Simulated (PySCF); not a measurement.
Work out the structure from these simulated measurements.

Elements present: C, F, H and O. Monoisotopic mass: 122.0543 u.

| Quantity | Value |
| --- | --- |
| 13C NMR | chemical shifts (computed TMS as zero) by class: 110.2 (1 C), 92.3 (1 C), 63.5 (1 C), 28.0 (1 C), 27.9 (1 C) ppm [GIAO PBE0/pcSseg-1] |
| Dipole | 2.88 D [PBE0/def2-SVPD] |
| UV, first state | lowest singlet excitation: 7.59 eV (163 nm, f = 0.005) [TDDFT PBE0/def2-SVPD] |
| Rotational structure | rotational constants A, B, C: 2.921, 2.047, 1.482 GHz [GFN2-xTB] |
| NMR, other nuclei | isotropic shieldings of nuclei other than C and H, by class: 241 (1 O), 354 (1 F), 393 (1 F) ppm [GIAO PBE0/pcSseg-1] |
| Polarisability | 62.3 au [PBE0/def2-SVPD] |
| Triplet | lowest triplet excitation (Tamm–Dancoff): 7.45 eV [TDA PBE0/def2-SVPD] |
| 1H NMR | chemical shifts (computed TMS as zero) by class: 5.93 (1 H), 4.54 (1 H), 4.15 (1 H), 3.78 (1 H), 2.23 (1 H), 2.02 (1 H), 1.72 (1 H), 1.57 (1 H) ppm [GIAO PBE0/pcSseg-1] |

The electronic properties come from PySCF, for the isolated species, density fitting. Levels stand in brackets. NMR shifts are as computed; neighbouring signals can stand in another order in a measured spectrum. One conformer (not necessarily the lowest) at the GFN2-xTB geometry, without solvent, vibrations or thermal averaging. Each NMR value is the plain mean over a class of atoms that symmetry, rotation or inversion makes alike.

Question: Which formula fits the mass and the elements?

Answer: C5H8F2O (calculated 122.0543). No other formula that holds each of these elements comes within 0.0003 u with a fitting electron parity and a possible valence count.

Question: Propose a structure and show how it fits.

Answer: Numbering: `[F:1][C@@H:2]1[CH2:3][CH2:4][CH2:5][O:6][C@@H:7]1[F:8]`. Its formula, C5H8F2O, gives 1 degree of unsaturation: 1 ring and 0 π bonds in the structure found. 5 carbons fall into 5 classes; from least to most shielded: sp3 C–F carbon [C7] (110.2 ppm), sp3 C–F carbon [C2] (92.3 ppm), ring sp3 carbon bound to oxygen [C5] (63.5 ppm), ring CH2 carbon [C4] (28.0 ppm), ring CH2 carbon [C3] (27.9 ppm). Hydrogen classes from least to most shielded: 1 H on an sp3 C–F carbon, C7 (5.93 ppm), 1 H on an sp3 C–F carbon, C2 (4.54 ppm), 1 H on an sp3 carbon bound to oxygen, C5 (4.15 ppm), 1 H on an sp3 carbon bound to oxygen, C5 (3.78 ppm), 1 H on a ring CH2 carbon, C3 (2.23 ppm), 1 H on a ring CH2 carbon, C3 (2.02 ppm), 1 H on a ring CH2 carbon, C4 (1.72 ppm), 1 H on a ring CH2 carbon, C4 (1.57 ppm). The other shieldings belong to: 241 ppm, cyclic ether oxygen [O6]; 354 ppm, alkyl fluorine [F8]; 393 ppm, alkyl fluorine [F1]. The optimised geometry has point group C1 and is an asymmetric top. Structure: `F[C@@H]1CCCO[C@@H]1F`. Computed isomers that give other values at the same levels: `FCO[C@@H]1CC[C@H]1F` (13C chemical shifts (computed TMS as zero) by class: 103.9 (1 C), 96.9 (1 C), 78.9 (1 C), 23.1 (1 C), 19.9 (1 C) ppm); `C=C[C@H](CF)OCF` (13C chemical shifts (computed TMS as zero) by class: 144.9 (1 C), 125.7 (1 C), 109.2 (1 C), 90.4 (1 C), 86.5 (1 C) ppm); `FC(F)OC1CCC1` (13C chemical shifts (computed TMS as zero) by class: 125.6 (1 C), 75.1 (1 C), 31.2 (2 C), 13.4 (1 C) ppm). The assignments are read from this structure; whether some other isomer fits the data as well wasn't checked. The mirror image fits equally.

Wall time of the runs with 16 atoms in the input: PBE0/pcSseg-1 NMR shielding (4 runs), 27 to 54 s each; TDDFT PBE0/def2-SVPD, 52 s. They ran on one thread of Arm Neoverse N1 or Arm Neoverse V1. This isn't a like-for-like benchmark. The hosts were shared with other jobs, which can slow a run.
